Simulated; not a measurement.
Results of a calculation; reference values are marked as such.
Problem. Valence configurations of the plutonium ion Pu2+ (all share [Rn]). Level of theory: non-relativistic Kohn-Sham, TPSS, spin-polarised, spherical densities, point nucleus; open shells are filled with parallel spins first (spin-orbit coupling, left out, can overturn this in heavy ions); meta-GGA in the generalised Kohn-Sham scheme; relativity is left out, which matters for an element this heavy (a radial shooting solver on a logarithmic mesh with Libxc functionals). Order these by energy: 5f5.5 7p0.5; 5f3 7s2 7p1; 5f3 6d1 7s1 7p1; 5f5 7s1; 5f4 7s1 7p1; 5f4 6d2; 5f5 7p1; 5f6; 5f5 6d1.

Solution. From the lowest, in eV above it: 5f6 0.000; 5f5.5 7p0.5 6.882; 5f5 6d1 8.943; 5f5 7s1 11.850; 5f5 7p1 15.116; 5f4 6d2 20.543; 5f4 7s1 7p1 32.181; 5f3 6d1 7s1 7p1 48.784; 5f3 7s2 7p1 56.116. NIST lists [Rn] 5f6 as the ground configuration; this level of theory agrees among the configurations tried. The energies are those of spherical high-spin densities, not of single terms. Relativity is left out, which favours d and f over s occupation in heavy atoms.

Cost: 9 timed runs behind this took 0.35 to 0.38 s of wall time each (median 0.37 s), on one thread of Arm Neoverse N1. The hosts were shared, so the times are rough.
